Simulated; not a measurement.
Reaction (formal exchange of groups at the Sn–S bond): `[SH][SnH3]` + `CC/C=[CH]/[AlH2]` → `[AlH2]/[CH]=[CH]/[SnH3]` + `CCS`

Calculated with an electronic-structure code (gas phase, PBE0-D4/def2-TZVP geometries, no zero-point term in ΔE). CCSD(T)/CBS adds triple-zeta CCSD(T) − MP2 to the extrapolated MP2 energy (def2 sets, frozen cores). Double bonds are as drawn, so ΔE can hold a change between cis and trans. DFT in def2-TZVPP. B3LYP here is the variant with VWN-RPA as its local correlation; programs differ in this. def2 core potentials past Kr. For Sn outer-core shells are correlated without core-valence functions, which leaves a few kJ/mol of doubt a bond. One conformer a species, not always the lowest.

Question: Is it downhill or uphill in electronic energy at CCSD(T)/CBS, and by how much? (An estimate is asked.)

Answer: Computed: Uphill: ΔE = +103.5 kJ/mol.

Question: What do these levels give: PBE-D4, PBE0-D4, B3LYP-D4, HF/def2-QZVPP, MP2/def2-QZVPP, MP2/CBS(def2)? (An estimate is asked.)

Answer: the program gave: PBE-D4 104.6, PBE0-D4 109.0, B3LYP-D4 106.3, HF/def2-QZVPP 117.3, MP2/def2-QZVPP 103.9, MP2/CBS(def2) 105.1 kJ/mol.

Largest T1 diagnostic among the species: 0.013.

In def2-TZVPP, CCSD(T) changes the Hartree–Fock value by −16.6 kJ/mol (the triples alone add −2.3 kJ/mol) and MP2 changes it by −15.1 kJ/mol. From PBE to PBE0 (25 % exact exchange), in def2-TZVPP and without D4, ΔE moves by +4.3 kJ/mol.

Wall times of runs on species here (6 to 14 atoms): PBE-D4/def2-TZVPP single point (4 runs), 0.9 to 3.2 s each; B3LYP-D4/def2-TZVPP single point (4 runs), 1.4 to 6 s each; PBE0-D4/def2-TZVP relaxation (4 runs), 5.5 to 37 s each; CCSD(T)/def2-TZVPP single point (4 runs), 7 s to 3.8 min each. They ran on 2 to 4 threads of Arm Neoverse V1 or Intel Xeon Platinum 8259CL (where recorded). Some hosts were shared, and the program was a development build.
